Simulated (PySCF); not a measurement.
Cartesian coordinates in Å; atom numbers follow the order of the lines, from 1:
```xyz
19

Ru    0.0440    0.2163   -0.3510
C    -0.9029    0.5150    1.6656
C     0.2346    1.3926    1.5941
C     1.3880    0.5918    1.4445
C     0.9861   -0.7884    1.4249
C    -0.4281   -0.8235    1.5892
H    -1.9380    0.8213    1.8150
H     0.2123    2.4804    1.6525
H     2.4119    0.9574    1.3603
H     1.6539   -1.6470    1.3681
H    -1.0445   -1.7206    1.6492
C     1.4613    0.3811   -1.5986
O     2.3283    0.4692   -2.3258
C    -0.9721    1.4967   -1.3105
O    -1.5869    2.2767   -1.8599
C    -0.7066   -1.2199   -1.4031
O    -0.9202   -1.2011   -2.6772
H    -0.9883   -2.1775   -0.9245
H    -1.2957   -2.0271   -3.0282
```

Total charge +1.

Geometry: PBE0-D3(BJ)/def2-SVP; GIAO shifts from PySCF 2.14, gas phase, scalar relativity only through the core potential, averaged over equivalent atoms.

At PBE0/pcSseg-1 (def2-TZVP on Ru) (262 basis functions, 95 s wall time on 1 thread of an Intel Xeon Platinum 8488C, shared host):
| atoms | δ (ppm) |
| --- | --- |
| C16 | 327.8 |
| C12/C14 | 215.7 |
| C2/C3/C4/C5/C6 | 97.9 |
| H18 | 12.69 |
| H19 | 10.34 |
| H7/H8/H9/H10/H11 | 5.76 |
| O13/O15 | 435.6 |
| O17 | 370.5 |

Shifts are taken against calculated references (same method and geometry level): $^{13}$C (σ = 184.41 ppm) and $^{1}$H (σ = 31.27 ppm) vs TMS; H2O for $^{17}$O (σ = 334.56 ppm).

**Question.** What do these become at wB97X-D/pcSseg-1 (def2-TZVP on Ru)?

**Answer.** 
```tsv
atoms	δ at wB97X-D/pcSseg-1 (def2-TZVP on Ru)	change
C16	335.3	+7.5
C12/C14	218.2	+2.5
C2/C3/C4/C5/C6	97.5	-0.4
H18	12.79	+0.10
H19	10.30	-0.04
H7/H8/H9/H10/H11	5.71	-0.05
O13/O15	437.1	+1.5
O17	365.3	-5.2
```

Shifts are taken against calculated references (same method and geometry level): $^{13}$C (184.54 ppm) and $^{1}$H (31.38 ppm) vs TMS; $^{17}$O (333.19 ppm) vs H2O.

The largest change is at C16 (carbon bonded to O, Ru, H). Cost: 262 basis functions, 100 s wall time on 1 thread of an Intel Xeon Platinum 8488C, shared host. The order of the carbon signals is the same at both levels.

Ru is described by an effective core potential, so it has no shielding of its own here; spin–orbit effects on the atoms bonded to it, which can be large, are absent, and the values of these neighbours are rough. The averaged C atoms aren't alike in the static structure (σ from 75 to 97 ppm); the average presumes fast exchange among these sites. Unscaled 17O shifts of doubly bonded oxygen tend to come out too high, by tens of ppm or more. Experimental scales use liquid or dissolved standards, which lie at an offset from isolated H2O (liquid H2O: subtract about 36 ppm).
